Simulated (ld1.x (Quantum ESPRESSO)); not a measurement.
**francium (Fr): TM pseudisation with BLYP, scalar-relativistic reference atom.**

ld1.x (Quantum ESPRESSO) 7.5 was run on this input:

```
&input
   title='Fr', zed=87., rel=1, dft='BLYP', iswitch=3,
   config='[Rn] 6d-2 7s1 7p0',
   nld=3, rlderiv=3.15, eminld=-4.0, emaxld=5.0, deld=0.02
 /
 &inputp
   pseudotype=2, tm=.true., lloc=0,
   nlcc=.true., new_core_ps=.true.,
   file_pseudopw='Fr.UPF', file_wfcaegen='ae.wfc', file_wfcncgen='nc.wfc', file_beta='beta', file_chi='chi'
 /
3
6P  2  1   6.00   0.00  2.80  2.80  0.0
6D  3  2  -2.00   0.30  2.90  2.90  0.0
6S  1  0   2.00   0.00  1.80  1.80  0.0
 &test
   configts(1)='6s2 6p6 7s1 7p0'
 /
```

Command:

```bash
ld1.x < Fr.in > Fr.out
```

Resulting log (shortened: banner, matrices, multipoles, cross overlaps and the repeated all-electron block are left out):

```
[... start of the log left out ...]
     s(5D/5D) =  1.000000  <r> =   1.0346  <r2> =    1.2225  r(max) =   0.9018
     s(4F/4F) =  1.000000  <r> =   0.3972  <r2> =    0.1864  r(max) =   0.3156
     s(6P/6P) =  1.000000  <r> =   2.2659  <r2> =    5.8418  r(max) =   1.9330
     s(7S/7S) =  1.000000  <r> =   5.4707  <r2> =   34.2118  r(max) =   4.5226
     s(7P/7P) =  1.000000  <r> =   8.8898  <r2> =   91.7567  r(max) =   7.1821

     ------------------------ End of All-electron run ------------------------

     --------------------- Generating NC pseudopotential ---------------------

      Generating local pot.: lloc=0, matching radius rcloc =   1.8000

      Computing core charge for nlcc:

       r > 1.41 : true rho core
      Core charge pseudized with two Bessel functions
      Integrated core pseudo-charge :  23.11

      Wfc   6P  rcut= 2.813  Using Troullier-Martins method

      Wfc   6D  rcut= 2.884  Using Troullier-Martins method

       Warning: n=2, l=0 expected 1 nodes, found 0
       Setting wfc to zero for this iteration
       (This warning will only be printed once per wavefunction)

     ------------------- End of pseudopotential generation -------------------

     Computing logarithmic derivative in   3.16724

 %%%%%%%%%%%%%%%%%%%%%%%%%%%%%%%%%%%%%%%%%%%%%%%%%%%%%%%%%%%%%%%%%%%%%%%%%%%%%%
     Error in routine run_pseudo (1):
     Errors in PS-KS equation
 %%%%%%%%%%%%%%%%%%%%%%%%%%%%%%%%%%%%%%%%%%%%%%%%%%%%%%%%%%%%%%%%%%%%%%%%%%%%%%

     stopping ...
```

The run stopped because the pseudo-atom solver did not find the valence states with the expected number of nodes, which is the usual sign of a ghost state.

The run took about 0.41 s on one core of a shared server CPU.
